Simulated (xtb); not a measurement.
A geometry relaxed with GFN2-xTB in xtb 6.7.1, charge 0, multiplicity 1:

```xyz
4

C     -0.1431     0.0022     0.0060
Si     1.6131    -0.0153    -0.0677
H     -0.7289     0.9114     0.0155
H     -0.7412    -0.8983     0.0462
```

Q: Write the SMILES and the bond lengths and angles.

A: `C=[Si]`
Bond lengths (Å): C1–Si2 1.758, C1–H3 1.082, C1–H4 1.082. Bond angles (°): Si2–C1–H3 123.4, Si2–C1–H4 123.1, H3–C1–H4 113.6.
